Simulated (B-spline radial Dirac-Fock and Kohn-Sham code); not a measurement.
## Satellites and hypersatellites of the K lines of Ts

System: atomic tennessine, 1s2 2s2 2p6 3s2 3p6 3d10 4s2 4p6 4d10 4f14 5s2 5p6 5d10 5f14 6s2 6p6 6d10 7s2 7p5 (predicted ground configuration).

Input file task.json (cfg lists n, l and occupation; rrms is the nuclear radius in fm):

```json
{"items": [{
  "Z": 117,
  "q": 0,
  "cfg": [[1, 0, 2], [2, 0, 2], [2, 1, 6], [3, 0, 2], [3, 1, 6], [3, 2, 10], [4, 0, 2], [4, 1, 6], [4, 2, 10], [4, 3, 14], [5, 0, 2], [5, 1, 6], [5, 2, 10], [5, 3, 14], [6, 0, 2], [6, 1, 6], [6, 2, 10], [7, 0, 2], [7, 1, 5]],
  "A": 294,
  "rrms": 6.1289,
  "do": ["binding", "quiet", "double"]
}]}
```

Launch: `python xray_run.py task.json out`

Level of theory: relaxed Dirac-Fock hole states (ΔSCF) with Breit and QED corrections and a finite nucleus; a radial finite-basis atomic code. Each two-hole energy is an average over J within one jj subconfiguration, not an observable level; in light atoms, where LS coupling holds, the j-resolved values are not observed lines, and for a K spectator the Kα1 hypersatellite is nearly forbidden. The model has no electron correlation.

Lines without a spectator: Kα2 (K-L2) 171433.2 eV, Kα1 (K-L3) 185262.2 eV, Kβ3 (K-M2) 203643.9 eV, Kβ1 (K-M3) 207036.1 eV. Shifts in eV with one spectator hole (a dash: not computed, or left out as unreliable):

```csv
spectator hole,Kα2,Kα1,Kβ3,Kβ1
K (1s),+2306.4,+2869.7,+3136.6,+3273.8
L2 (2p1/2),+397.6,+678.2,–,+990.0
L3 (2p3/2),+114.9,+188.2,+392.7,–
M2 (3p1/2),–,+125.8,+174.8,+216.6
M3 (3p3/2),+22.56,–,+79.3,+92.4
M4 (3d3/2),+2.97,+5.79,–,–
M5 (3d5/2),-2.67,+5.71,–,–
```
